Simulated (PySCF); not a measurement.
## First hyperpolarisability: SMILES COC(=O)CCCCl, C$_{5}$H$_{9}$ClO$_{2}$

Molfile (atoms numbered from 1):
```
C5H9ClO2
     RDKit          3D

 17 16  0  0  0  0  0  0  0  0999 V2000
   -2.7149    0.2171    0.3196 C   0  0  0  0  0  0  0  0  0  0  0  0
   -1.5474    0.1370   -0.4794 O   0  0  0  0  0  0  0  0  0  0  0  0
   -0.3840    0.1801    0.1760 C   0  0  0  0  0  0  0  0  0  0  0  0
   -0.3049    0.2684    1.3753 O   0  0  0  0  0  0  0  0  0  0  0  0
    0.7807    0.1036   -0.7747 C   0  0  0  0  0  0  0  0  0  0  0  0
    2.1306    0.1326   -0.0799 C   0  0  0  0  0  0  0  0  0  0  0  0
    2.4664    1.4571    0.5753 C   0  0  0  0  0  0  0  0  0  0  0  0
    2.5516    2.7938   -0.6208 Cl  0  0  0  0  0  0  0  0  0  0  0  0
   -3.5605    0.2818   -0.3748 H   0  0  0  0  0  0  0  0  0  0  0  0
   -2.6845    1.1026    0.9710 H   0  0  0  0  0  0  0  0  0  0  0  0
   -2.8165   -0.6757    0.9551 H   0  0  0  0  0  0  0  0  0  0  0  0
    0.6586   -0.8108   -1.3769 H   0  0  0  0  0  0  0  0  0  0  0  0
    0.6921    0.9409   -1.4867 H   0  0  0  0  0  0  0  0  0  0  0  0
    2.1556   -0.6360    0.7104 H   0  0  0  0  0  0  0  0  0  0  0  0
    2.9178   -0.1209   -0.8069 H   0  0  0  0  0  0  0  0  0  0  0  0
    1.7064    1.7349    1.3163 H   0  0  0  0  0  0  0  0  0  0  0  0
    3.4466    1.4164    1.0682 H   0  0  0  0  0  0  0  0  0  0  0  0
  1  2  1  0
  2  3  1  0
  3  4  2  0
  3  5  1  0
  5  6  1  0
  6  7  1  0
  7  8  1  0
  1  9  1  0
  1 10  1  0
  1 11  1  0
  5 12  1  0
  5 13  1  0
  6 14  1  0
  6 15  1  0
  7 16  1  0
  7 17  1  0
M  END
```

Theory: quadratic response CAM-B3LYP/aug-cc-pVDZ first hyperpolarisability, Taylor convention, gas phase (PySCF 2.14.0). Geometry: PBE0-D3(BJ)/def2-SVP.

Problem. Give β for the processes computed.

Solution. In au, Taylor convention; the vector part is βᵢ = ⅓ Σⱼ (βᵢⱼⱼ + βⱼᵢⱼ + βⱼⱼᵢ); β∥ is 3/5 of the vector part along the dipole, the dipole points from − to +:
```tsv
process	λ (nm)	β vector norm	β∥	β HRS	depolarisation ratio
static β(0;0,0)	∞	17.8	5.9	19.2	1.74
second harmonic β(−2ω;ω,ω)	1907	19.3	6.5	19.9	1.76
Pockels β(−ω;ω,0)	1907	18.3	6.1	–	–
second harmonic β(−2ω;ω,ω)	1064	22.9	8.1	21.7	1.82
Pockels β(−ω;ω,0)	1064	19.4	6.6	–	–
```

Problem. Which lowest excitations, dipole and polarisabilities go with it?

Solution. S1 5.98 eV (f = 0.001); S2 7.33 eV (f = 0.006); S3 7.34 eV (f = 0.009); dipole 2.10 D; isotropic α 82.2 au static, 82.4 au at 1907 nm, 82.8 au at 1064 nm, 82.9 au at 953.5 nm, 84.5 au at 532 nm.

The PySCF run behind this (17 atoms in its input) took 56 s (wall time) on one thread of Arm Neoverse V2, with a peak memory of 1.1 GiB. The host was shared with other jobs, which can slow a run.
